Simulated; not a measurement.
The numbers below are computed, except where a source is named.
Spin polarisation of the 6p2 shell in Po2+. Start: [Hg] 6p(up 1, down 1); electrons of 6p are moved from spin down to spin up, other shells keep equal spins. Level of theory: non-relativistic Kohn-Sham, PBEsol, spin-polarised, spherical densities, point nucleus (a radial shooting solver on a logarithmic mesh with Libxc functionals).

| moment (Bohr magnetons) | E - E(0) (eV) | e(6p up) (eV) | e(6p down) (eV) | 6s down minus up (eV) |
|---|---|---|---|---|
| 0 | 0.000 | -21.018 | -21.018 | 0.000 |
| 0.5 | -0.051 | -21.213 | -20.803 | 0.384 |
| 1 | -0.205 | -21.390 | -20.566 | 0.772 |
| 1.5 | -0.464 | -21.549 | -20.303 | 1.167 |
| 2 | -0.829 | -21.693 | -20.017 | 1.570 |

At moment 2 the spin-polarisation energy is -0.829 eV and the 6p exchange splitting 1.676 eV, that is 0.838 eV per Bohr magneton; E = -I m^2/4 would give I = 0.829 eV.

Timing: 5 timed runs behind this took 0.23 to 0.24 s of wall time each (median 0.24 s), on one thread (processor not recorded).
